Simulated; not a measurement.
All-electron atom: Si3+ in [He] 2p6 3s1 3d2 (not the ground configuration).

All-electron calculation, non-relativistic Kohn-Sham, exchange-only LDA, spin-polarised, spherical densities, point nucleus; open shells are filled with parallel spins first. Program: a radial shooting solver on a logarithmic mesh with Libxc functionals.

Energy parts (eV):
| part | energy |
|---|---|
| total | -7422.038 |
| kinetic | 7422.038 |
| electron-nucleus | -17103.092 |
| Hartree | 2697.569 |
| exchange | -438.553 |

Orbitals (lengths in bohr, moments of r in powers of bohr; r(90%) holds 90 % of the orbital's charge):
| orbital | occ. | eigenvalue (eV) | r(90%) | <r^2> | <1/r> | <r> |
|---|---|---|---|---|---|---|
| 1s up | 1 | -1869.200 | 0.200 | 0.01682 | 13.55 | 0.1118 |
| 1s down | 1 | -1868.927 | 0.200 | 0.01682 | 13.54 | 0.1118 |
| 2p up | 3 | -171.9094 | 0.829 | 0.3105 | 2.602 | 0.4999 |
| 2p down | 3 | -170.8406 | 0.819 | 0.3043 | 2.617 | 0.4957 |
| 3s up | 1 | -50.0019 | 2.40 | 3.032 | 0.8575 | 1.630 |
| 3s down | 0 | -42.0774 | 2.44 | 3.084 | 0.8612 | 1.638 |
| 3d up | 2 | -27.1374 | 2.94 | 4.168 | 0.6442 | 1.882 |
| 3d down | 0 | -19.9556 | 3.28 | 4.940 | 0.6235 | 2.016 |

The highest occupied level is 3d up at -27.137 eV. The configuration is held as typed, so some empty levels lie below it. Spin moment in Bohr magnetons: 3. Virial ratio -V/T = 2.00000. The electron density at the nucleus is 1644 e/bohr^3. Summed over all electrons, <r^2> = 13.25 bohr^2, which gives a Langevin (diamagnetic) susceptibility term of -10.5 x 10^-6 cm^3/mol. The spin density at the nucleus is 9.476 e/bohr^3 (1s 0.146, 3s 9.331), a Fermi contact field of 497 T.

Timing: the run behind this took 0.09 s on one thread of Arm Neoverse N1. The host was shared, so the time is rough.
